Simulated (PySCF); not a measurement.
# Db⁷³⁺: ionisation energy

Db⁷³⁺ [Ar] 3d10 4s2 4p2 [4p1/2^2, M_J = 0] → Db⁷⁴⁺ [Ar] 3d10 4s2 4p1 [4p1/2^1, M_J = 1/2], as a difference of total energies. Calculation: PySCF 2.14, in an even-tempered Gaussian basis (15 s from 16 bohr⁻², ratio 2.8; 14 p from 20 bohr⁻², ratio 2.8; 8 d from 36 bohr⁻², ratio 2.8; 4 f from 81 bohr⁻², ratio 3); the two-component X2C-1e Hamiltonian. Correlated levels: [Ne] frozen; the 60 highest virtual spinors dropped. "Screened" scales the spin-orbit matrix elements by Boettger's factors to mimic the two-electron term; Breit and QED terms are absent.

```csv
method,ionisation energy (eV)
GHF (spin-free),5787.8
GMP2 (spin-free),5788.9
GHF (screened spin-orbit),6259.9
GMP2 (screened spin-orbit),6261.4
```

Breit and QED terms and the two-electron picture change are absent.

The spin-free rows relax to the high-spin LS determinant and lack the spin-orbit shift.

The labels give the starting determinants; with spin-orbit coupling the two ends relaxed to ⟨J²⟩ = 0.00, ⟨L²⟩ = 1.53, ⟨S²⟩ = 1.53 and ⟨J²⟩ = 0.75, ⟨L²⟩ = 2.26, ⟨S²⟩ = 1.01.

For comparison: 6280 ± 90 eV (theoretical estimate listed by NIST; NIST Atomic Spectra Database, ionization energies).
